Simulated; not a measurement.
Program: an electronic-structure code. Geometries: PBE0-D4/def2-TZVP. ΔE: electronic, gas phase. CCSD(T)/CBS adds triple-zeta CCSD(T) − MP2 to the extrapolated MP2 energy (def2 sets, frozen cores). DFT in def2-TZVPP. Elements past krypton have def2 core potentials. For Cd, Ga outer-core shells are correlated without core-valence functions, which leaves a few kJ/mol of doubt a bond. Scalar relativity is left out up to krypton. Each species was taken in one conformer, which may not be the lowest.

`[CH3][Ga]([NH2])[Cl]` + `C[O][Cd][OH]` → `C[O][Ga]([CH3])[NH2]` + `[OH][Cd][Cl]`  (redistribution)

```tsv
level	ΔE (kcal/mol)	difference from CCSD(T)/CBS
LDA (SPW92)	-10.4	2.6
PBE-D4	-9.6	3.4
PBE0-D4	-11.6	1.4
BHLYP-D4	-13.5	-0.5
ωB97M-V	-12.4	0.6
BHLYP	-13.3	-0.3
MP2/def2-SVP	-11.5	1.5
CCSD/def2-SVP	-12.0	1.0
CCSD/def2-TZVPP	-12.6	0.4
CCSD(T)/def2-TZVPP	-11.8	1.2
CCSD(T)/CBS	-13.0	0
```

Largest T1 diagnostic among the species: 0.017.

From r2SCAN to r2SCAN0 (25 % exact exchange), in def2-TZVPP and without D4, ΔE moves by −1.7 kcal/mol. In def2-TZVPP, CCSD(T) changes the Hartree–Fock value by +3.9 kcal/mol (the triples alone add +0.7 kcal/mol) and MP2 changes it by +4.2 kcal/mol. Leaving LDA and LC-ωPBE aside and taking each functional with its dispersion term where it has one, the values, not all of them listed here, spread over 3.9 kcal/mol, from BHLYP-D4 to revPBE-D4. LDA lies −1.0 kcal/mol from PBE without D4.

CCSD(T)/CBS has its own doubt, a few kJ/mol and more with outer-core shells, so smaller differences from it don't rank the levels.

Wall-clock times of runs on species here (4 to 13 atoms): revPBE-D4/def2-TZVPP single point (4 runs), 1.2 to 5.5 s each on 2 to 4 threads, plus one NVIDIA H100 GPU for one of the runs; PBE0-D4/def2-TZVP vibrational analysis (4 runs), 23 s to 3.2 min each on 2 to 4 threads, plus one NVIDIA H100 GPU for one of the runs. They ran on AMD EPYC 7R13 or Arm Neoverse V2 (where recorded). Some hosts and some GPUs were shared with other jobs. The program was a development build.
